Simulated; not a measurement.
Correlation energies from several functionals, in hartree. Species: Pb2+ [Hg]; Au [Xe] 4f14 5d10 6s1. Calculated with a radial shooting solver on a logarithmic mesh with Libxc functionals: non-relativistic Kohn-Sham, exchange-only PBE, spin-polarised, spherical densities, point nucleus. Every spin shell is full or empty, so the densities are truly spherical. Functionals are evaluated on that one density, not self-consistently.

functional,Pb2+,Au
PW92,-8.4590,-8.2013
Wigner,-4.3457,-4.2576
Chachiyo,-8.3682,-8.1104
PBE,-4.9778,-4.8294
PBEsol,-5.5691,-5.4060
LYP,-4.3957,-4.2819
PW91,-5.3411,-5.1793
AM05,-7.9758,-7.7262
OP (B88),-4.3126,-4.1957
r2SCAN,-5.0247,-4.8858
B95,-6.1930,-5.9779

Timing: of two timed runs behind this, the shorter took 0.41 s of wall time and the longer 0.44 s, on one thread (processor not recorded).
